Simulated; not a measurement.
The numbers below are computed, except where a source is named.
I26+, configuration [Ar] 3d9.

Code: a radial shooting solver on a logarithmic mesh with Libxc functionals. Model: scalar-relativistic Kohn-Sham, exchange-only LDA, spin-polarised, spherical densities, finite nucleus; open shells are filled with parallel spins first (spin-orbit coupling, left out, can overturn this in heavy ions); Fermi nuclear charge, rms radius 4.75 fm.

Energy parts (eV):
total: -183870.228
kinetic: 193417.958
electron-nucleus: -419345.953
Hartree: 45902.542
exchange: -3844.775

Orbitals (lengths in bohr, moments of r in powers of bohr; r(90%) holds 90 % of the orbital's charge):
\begin{tabular}{lrrr}
orbital & occ. & eigenvalue (eV) & r(90%) \\ \hline
1s up & 1 & -33859.09 & 0.0490 \\
1s down & 1 & -33859.01 & 0.0490 \\
2s up & 1 & -5983.367 & 0.181 \\
2s down & 1 & -5980.610 & 0.181 \\
2p up & 3 & -5468.458 & 0.166 \\
2p down & 3 & -5466.292 & 0.166 \\
3s up & 1 & -1852.024 & 0.449 \\
3s down & 1 & -1848.931 & 0.449 \\
3p up & 3 & -1684.862 & 0.452 \\
3p down & 3 & -1681.729 & 0.452 \\
3d up & 5 & -1441.879 & 0.429 \\
3d down & 4 & -1438.208 & 0.429 \\
\end{tabular}

The highest occupied level is 3d down at -1438.2 eV. Summed over all electrons, <r^2> = 1.765 bohr^2, which gives a Langevin (diamagnetic) susceptibility term of -1.4 x 10^-6 cm^3/mol. The spin density at the nucleus is -3.163 e/bohr^3 (1s -0.783, 2s -7.352, 3s 4.971). The electron density at the nucleus is 2.551e+05 e/bohr^3 (large components only). Spin moment in Bohr magnetons: 1. The density falls to 0.001 e/bohr^3 at r = 0.97 bohr. For comparison, the ionisation energy in NIST's Atomic Spectra Database is 1472 eV (theoretical). In exact Kohn-Sham theory the highest level is minus the ionisation energy, but local and semilocal functionals leave it too shallow, through self-interaction and a potential that decays too fast; potentials with the right tail come closer.

Time and hardware: the calculation behind this took 0.12 s on one thread (processor not recorded).
